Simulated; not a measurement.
Values are calculated unless marked as measured or tabulated.
Problem. Species: Ds18+. Configuration: [Hg] 5f(5/2: 6, 7/2: 5) 6p(1/2: 1, 3/2: 0) (not the ground configuration). Level of theory: Dirac Kohn-Sham, BLYP, spin-unpolarised, spherical densities, finite nucleus; Fermi nuclear charge, rms radius 6.05 fm (estimated from 0.836 A^(1/3) + 0.57 fm) (a radial shooting solver on a logarithmic mesh with Libxc functionals). Some entries of the table are withheld. Estimate them.

orbital,occ.,eigenvalue (hartree),<r^2> (bohr^2)
1s1/2,2,-6709.737,0.0001504
2s1/2,2,(1),0.002141
2p1/2,2,(2),0.001388
2p3/2,4,(3),0.002536
3s1/2,2,-372.7071,0.01411
3p1/2,2,-355.4562,0.01233
3p3/2,4,-268.8682,0.01830
3d3/2,4,(4),0.01342
3d5/2,6,(5),0.01494
4s1/2,2,-114.7347,0.06348
4p1/2,2,-106.3191,0.06165
4p3/2,4,-81.80252,0.08581
4d3/2,4,(6),0.08168
4d5/2,6,(7),0.08860
4f5/2,6,-47.30278,0.07630
4f7/2,8,-46.12038,0.07934
5s1/2,2,-38.78810,0.2453
5p1/2,2,-35.04936,0.2546
5p3/2,4,-28.01406,0.3479
5d3/2,4,(8),0.3890
5d5/2,6,(9),0.4198
6s1/2,2,-16.39694,(10)
6p1/2,1,-14.91589,0.9768
5f5/2,6,-14.87767,0.5319
5f7/2,5,-14.64250,0.5501
6p3/2,0,-12.92831,1.279

Solution. 
(1) 2s1/2 eigenvalue (hartree): -1361.849
(2) 2p1/2 eigenvalue (hartree): -1326.734
(3) 2p3/2 eigenvalue (hartree): -967.0672
(4) 3d3/2 eigenvalue (hartree): -241.6282
(5) 3d5/2 eigenvalue (hartree): -226.4824
(6) 4d3/2 eigenvalue (hartree): -68.63651
(7) 4d5/2 eigenvalue (hartree): -64.59324
(8) 5d3/2 eigenvalue (hartree): -22.50124
(9) 5d5/2 eigenvalue (hartree): -21.46299
(10) 6s1/2 <r^2> (bohr^2): 0.8957

Time and hardware: the calculation behind this took 0.58 s on one thread (processor not recorded).
